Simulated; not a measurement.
Relaxation of C3H9Ga (intended: SMILES C[CH](C)[GaH2]; flat 2D drawing with 0.05 A of noise). Method: PBE0/def2-TZVP, restricted.

Input:
```yaml
crystal:
  periodic: [false, false, false]
  atoms:
    - { symbol: C, position_ang: [0.3701, -1.0525, -0.0218] }
    - { symbol: C, position_ang: [-0.1057, 0.553, -0.0275] }
    - { symbol: C, position_ang: [-1.6615, 0.1767, 0.0308] }
    - { symbol: Ga, position_ang: [1.527, 0.8652, -0.0444] }
    - { symbol: H, position_ang: [-0.6919, -1.5371, -0.0453] }
    - { symbol: H, position_ang: [1.4583, -1.0276, -0.0452] }
    - { symbol: H, position_ang: [0.5356, -2.256, 0.0215] }
    - { symbol: H, position_ang: [-0.2672, 1.6684, -0.0138] }
    - { symbol: H, position_ang: [-1.8134, 1.2533, -0.0507] }
    - { symbol: H, position_ang: [-1.5211, -0.9664, 0.0668] }
    - { symbol: H, position_ang: [-2.7925, -0.0473, 0.0271] }
    - { symbol: H, position_ang: [2.0919, 2.3924, 0.0123] }
    - { symbol: H, position_ang: [2.8705, -0.0221, 0.0903] }
basis:
  gaussian: { orbitals: def2-TZVP }
hamiltonian:
  xc: pbe0
magnetization:
  spin_polarized: false
relax:
  f_tol: 0.004
  max_steps: 150
  escape_saddle: false
```

Output:

```
[...]
reference -55625.50799459 eV, -2044.1997144777 hartree; 29, 29 occupied and 166, 166 virtual orbitals, 1349 factors
relax step  23: F+E_penalty+E_count = -55625.50795814 eV  Δ(F+E_penalty+E_count) = -2.238e-5 eV  max|allowed force component| = 3.204e-3 eV/Å  Δτ_max = 0.0028 Å  (33 SCF iters, accepted)
these checks for a lower state are left out or cut short: starts, cluster_reference, orbital_swaps, neighbouring_geometries, increment
integrals: 0.13 GiB planned
1349 factors; their error is unknown
mean field: 1.11 GiB planned
mean field evaluation 192: about -55625.5080 eV, gradient 1.0e-5 eV
mean field -55625.50796355 eV, -2044.1997133369 hartree, gradient 1.0e-5 eV, S^2 0.000000; 0 other end points of the search recorded, 0 dependent functions left out
the calculation of the forces begins
reference -55625.50800000 eV, -2044.1997146763 hartree; 29, 29 occupied and 166, 166 virtual orbitals, 1349 factors
relax step  24: F+E_penalty+E_count = -55625.50796355 eV  Δ(F+E_penalty+E_count) = -5.407e-6 eV  max|allowed force component| = 2.752e-3 eV/Å  Δτ_max = 0.0033 Å  (32 SCF iters, accepted)
these checks for a lower state are left out or cut short: starts, cluster_reference, orbital_swaps, neighbouring_geometries, increment
integrals: 0.13 GiB planned
1349 factors; their error is unknown
mean field: 1.11 GiB planned
mean field -55625.50798691 eV, -2044.1997141953 hartree, gradient 1.0e-5 eV, S^2 0.000000; 0 other end points of the search recorded, 0 dependent functions left out
the calculation of the forces begins
reference -55625.50802334 eV, -2044.1997155343 hartree; 29, 29 occupied and 166, 166 virtual orbitals, 1349 factors
relax step  25: F+E_penalty+E_count = -55625.50798691 eV  Δ(F+E_penalty+E_count) = -2.336e-5 eV  max|allowed force component| = 7.410e-3 eV/Å  Δτ_max = 0.0202 Å  (31 SCF iters, accepted)
these checks for a lower state are left out or cut short: starts, cluster_reference, orbital_swaps, neighbouring_geometries, increment
integrals: 0.13 GiB planned
1349 factors; their error is unknown
mean field: 1.11 GiB planned
mean field -55625.50800483 eV, -2044.1997148540 hartree, gradient 1.0e-5 eV, S^2 0.000000; 0 other end points of the search recorded, 0 dependent functions left out
the calculation of the forces begins
reference -55625.50804125 eV, -2044.1997161926 hartree; 29, 29 occupied and 166, 166 virtual orbitals, 1349 factors
relax step  26: F+E_penalty+E_count = -55625.50800483 eV  Δ(F+E_penalty+E_count) = -1.792e-5 eV  max|allowed force component| = 1.154e-2 eV/Å  Δτ_max = 0.0230 Å  (31 SCF iters, accepted)
these checks for a lower state are left out or cut short: starts, cluster_reference, orbital_swaps, neighbouring_geometries, increment
integrals: 0.13 GiB planned
1349 factors; their error is unknown
mean field: 1.11 GiB planned
mean field -55625.50801813 eV, -2044.1997153429 hartree, gradient 1.0e-5 eV, S^2 0.000000; 0 other end points of the search recorded, 0 dependent functions left out
the calculation of the forces begins
reference -55625.50805455 eV, -2044.1997166813 hartree; 29, 29 occupied and 166, 166 virtual orbitals, 1349 factors
relax step  27: F+E_penalty+E_count = -55625.50801813 eV  Δ(F+E_penalty+E_count) = -1.330e-5 eV  max|allowed force component| = 1.002e-2 eV/Å  Δτ_max = 0.0149 Å  (32 SCF iters, accepted)
these checks for a lower state are left out or cut short: starts, cluster_reference, orbital_swaps, neighbouring_geometries, increment
integrals: 0.13 GiB planned
1349 factors; their error is unknown
mean field: 1.11 GiB planned
mean field -55625.50803256 eV, -2044.1997158730 hartree, gradient 1.0e-5 eV, S^2 0.000000; 0 other end points of the search recorded, 0 dependent functions left out
the calculation of the forces begins
reference -55625.50806897 eV, -2044.1997172112 hartree; 29, 29 occupied and 166, 166 virtual orbitals, 1349 factors
relax step  28: F+E_penalty+E_count = -55625.50803256 eV  Δ(F+E_penalty+E_count) = -1.442e-5 eV  max|allowed force component| = 9.835e-3 eV/Å  Δτ_max = 0.0155 Å  (32 SCF iters, accepted)
these checks for a lower state are left out or cut short: starts, cluster_reference, orbital_swaps, neighbouring_geometries, increment
integrals: 0.13 GiB planned
1349 factors; their error is unknown
mean field: 1.11 GiB planned
mean field evaluation 224: about -55625.5080 eV, gradient 2.3e-4 eV
mean field -55625.50804240 eV, -2044.1997162348 hartree, gradient 1.0e-5 eV, S^2 0.000000; 0 other end points of the search recorded, 0 dependent functions left out
the calculation of the forces begins
reference -55625.50807882 eV, -2044.1997175729 hartree; 29, 29 occupied and 166, 166 virtual orbitals, 1349 factors
relax step  29: F+E_penalty+E_count = -55625.50804240 eV  Δ(F+E_penalty+E_count) = -9.846e-6 eV  max|allowed force component| = 8.268e-3 eV/Å  Δτ_max = 0.0133 Å  (32 SCF iters, accepted)
these checks for a lower state are left out or cut short: starts, cluster_reference, orbital_swaps, neighbouring_geometries, increment
integrals: 0.13 GiB planned
1349 factors; their error is unknown
mean field: 1.11 GiB planned
mean field -55625.50804594 eV, -2044.1997163649 hartree, gradient 1.0e-5 eV, S^2 0.000000; 0 other end points of the search recorded, 0 dependent functions left out
the calculation of the forces begins
reference -55625.50808236 eV, -2044.1997177031 hartree; 29, 29 occupied and 166, 166 virtual orbitals, 1349 factors
relax step  30: F+E_penalty+E_count = -55625.50804594 eV  Δ(F+E_penalty+E_count) = -3.541e-6 eV  max|allowed force component| = 5.089e-3 eV/Å  Δτ_max = 0.0091 Å  (32 SCF iters, accepted)
these checks for a lower state are left out or cut short: starts, cluster_reference, orbital_swaps, neighbouring_geometries, increment
integrals: 0.13 GiB planned
1349 factors; their error is unknown
mean field: 1.11 GiB planned
mean field -55625.50804946 eV, -2044.1997164942 hartree, gradient 1.0e-5 eV, S^2 0.000000; 0 other end points of the search recorded, 0 dependent functions left out
the calculation of the forces begins
reference -55625.50808587 eV, -2044.1997178323 hartree; 29, 29 occupied and 166, 166 virtual orbitals, 1349 factors
relax step  31: F+E_penalty+E_count = -55625.50804946 eV  Δ(F+E_penalty+E_count) = -3.519e-6 eV  max|allowed force component| = 4.986e-3 eV/Å  Δτ_max = 0.0172 Å  (31 SCF iters, accepted)
these checks for a lower state are left out or cut short: starts, cluster_reference, orbital_swaps, neighbouring_geometries, increment
integrals: 0.13 GiB planned
1349 factors; their error is unknown
mean field: 1.11 GiB planned
mean field -55625.50805132 eV, -2044.1997165624 hartree, gradient 1.0e-5 eV, S^2 0.000000; 0 other end points of the search recorded, 0 dependent functions left out
the calculation of the forces begins
reference -55625.50808773 eV, -2044.1997179005 hartree; 29, 29 occupied and 166, 166 virtual orbitals, 1349 factors
relax step  32: F+E_penalty+E_count = -55625.50805132 eV  Δ(F+E_penalty+E_count) = -1.855e-6 eV  max|allowed force component| = 1.993e-3 eV/Å  Δτ_max = 0.0068 Å  (32 SCF iters, accepted)
integrals: 0.13 GiB planned
1349 factors; their error is unknown
mean field: 1.11 GiB planned
mean field evaluation 256: about -55614.4957 eV, gradient 7.0e1 eV
mean field -55625.50805132 eV, -2044.1997165624 hartree, gradient 1.0e-5 eV, S^2 0.000000; 1 other end points of the search recorded, 0 dependent functions left out
the calculation of the forces begins
reference -55625.50808773 eV, -2044.1997179005 hartree; 29, 29 occupied and 166, 166 virtual orbitals, 1349 factors
Total energy: -55625.50808773 eV, -2044.1997179005 hartree
Atom 0 at     0.250967    -1.429606     0.250907 Å, force    -0.000018    -0.001431    -0.000278 eV/Å
Atom 1 at     0.000603     0.069379     0.382268 Å, force     0.000905     0.000996     0.001993 eV/Å
Atom 2 at    -1.398733     0.453474    -0.088113 Å, force    -0.001109     0.000143    -0.000219 eV/Å
Atom 3 at     1.429701     1.171106    -0.451678 Å, force     0.000856     0.000132    -0.000984 eV/Å
Atom 4 at     0.189867    -1.756940    -0.791972 Å, force     0.000057     0.000217     0.000060 eV/Å
Atom 5 at     1.236821    -1.718504     0.623681 Å, force    -0.000118     0.000119     0.000059 eV/Å
Atom 6 at    -0.496789    -2.006397     0.808427 Å, force     0.000139     0.000183    -0.000091 eV/Å
Atom 7 at     0.079976     0.331052     1.449218 Å, force    -0.000246    -0.000414    -0.000816 eV/Å
Atom 8 at    -1.600285     1.519802     0.040929 Å, force     0.000174    -0.000094    -0.000045 eV/Å
Atom 9 at    -1.543611     0.221952    -1.148248 Å, force     0.000215     0.000025     0.000022 eV/Å
Atom 10 at    -2.167930    -0.098972     0.464873 Å, force     0.000054     0.000157    -0.000115 eV/Å
Atom 11 at     1.122669     2.635454    -0.951177 Å, force    -0.000060    -0.000335     0.000194 eV/Å
Atom 12 at     2.896844     0.608200    -0.589013 Å, force    -0.000850     0.000302     0.000218 eV/Å
Dipole moment:    -0.107515    -0.078740     0.085497 e Å
```

Vibrations at the relaxed geometry, end of the output:

```
Atom 5 at     1.236821    -1.718504     0.623681 Å, force    -0.000098     0.000123     0.000065 eV/Å
Atom 6 at    -0.496789    -2.006397     0.808427 Å, force     0.000132     0.000212    -0.000155 eV/Å
Atom 7 at     0.079976     0.331052     1.449218 Å, force    -0.000277    -0.000436    -0.000806 eV/Å
Atom 8 at    -1.600285     1.519802     0.040929 Å, force     0.000183    -0.000083    -0.000051 eV/Å
Atom 9 at    -1.543611     0.221952    -1.148248 Å, force     0.000208     0.000198    -0.000007 eV/Å
Atom 10 at    -2.167930    -0.098972     0.464873 Å, force     0.000165     0.000133    -0.000107 eV/Å
Atom 11 at     1.122669     2.635454    -0.951177 Å, force    -0.000017    -0.000351     0.000203 eV/Å
Atom 12 at     2.896844     0.608200    -0.589013 Å, force    -0.000928     0.000339     0.000202 eV/Å
Dipole moment:    -0.107516    -0.078741     0.085496 e Å
Vibrations: 49.33 192.01 193.67 229.38 260.11 343.09 468.45 494.20 608.20 754.01 903.59 918.71 981.02 985.22 1119.94 1184.99 1233.43 1315.84 1394.89 1414.00 1475.06 1490.17 1492.61 1500.42 1935.48 1937.67 2983.31 3019.15 3020.90 3080.34 3080.77 3109.67 3110.82 cm⁻¹, zero-point energy 2.869022 eV
```

Outcome: the intended bonds are there; minimum. The multiplicity was held at 1; other spin states were not compared, and one may lie lower. Bonds are judged by distance (1.2 times the sum of covalent radii, 1.32 for bridging hydrogen, 1.5 where pieces are held stiffly; atoms across a flat four-ring of two O, N, S or halogen bridges, and doubly bridged s-block atoms, are not joined).
